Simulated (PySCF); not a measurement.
## Finite-field polarisability of Pb²⁺ (lead, charge +2)

[Xe] 4f14 5d10 6s2, closed-shell 1S. Calculation: PySCF 2.14, in def2-TZVPPD with the def2 core potential (60 electrons); scalar relativity through the core potential. Frozen: 5s2 5p6 5d10. Energy changes in a uniform field (μhartree):

```csv
axis,F (au),HF,MP2,CCSD,CCSD(T)
x,0.0036,-101.177,-99.217,-98.084,-98.084
x,0.0072,-404.740,-396.900,-392.372,-392.372
```

Derive α along x at CCSD(T) from the two fields.

With ΔE = −αF²/2 − γF⁴/24, α = −(16 ΔE(F) − ΔE(2F))/(6F²) = 15.14 bohr³.

And the mean polarisability at each level?

HF 15.61, MP2 15.31, CCSD 15.14, CCSD(T) 15.14 bohr³.
